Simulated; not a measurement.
The tellurium ion Te+, configuration [Kr] 4d10 5s1.75 5p3 6s0.25 (fractional occupations, a model configuration). All-electron calculation, scalar-relativistic Kohn-Sham, PW91, spin-polarised, spherical densities, finite nucleus; open shells are filled with parallel spins first (spin-orbit coupling, left out, can overturn this in heavy ions); Fermi nuclear charge, rms radius 4.7423 fm. Program: a radial shooting solver on a logarithmic mesh with Libxc functionals.

Unscreened Slater integrals over Kohn-Sham orbitals (eV). They are taken over the spin-up orbitals.

\begin{tabular}{lr}
integral & value \\ \hline
F0(6s,6s) & 4.6613 \\
F0(6s,5p) & 5.7511 \\
G1(6s,5p) & 0.55304 \\
F0(6s,5s) & 5.8827 \\
G0(6s,5s) & 0.29256 \\
F0(6s,4d) & 6.2225 \\
G2(6s,4d) & 0.21027 \\
F0(5p,5p) & 10.124 \\
F2(5p,5p) & 5.4654 \\
F0(5p,5s) & 10.969 \\
G1(5p,5s) & 7.2329 \\
F0(5p,4d) & 12.697 \\
F2(5p,4d) & 3.4318 \\
G1(5p,4d) & 1.1107 \\
G3(5p,4d) & 1.0075 \\
F0(5s,5s) & 12.140 \\
F0(5s,4d) & 14.854 \\
G2(5s,4d) & 1.8874 \\
F0(4d,4d) & 25.278 \\
F2(4d,4d) & 12.740 \\
F4(4d,4d) & 8.4244 \\
\end{tabular}

Derived for the open shells (J is the average intra-shell exchange parameter used in DFT+U). 5p: J = F2/5 = 1.093 eV.

The calculation behind this took 0.25 s of wall time on one thread (processor not recorded).
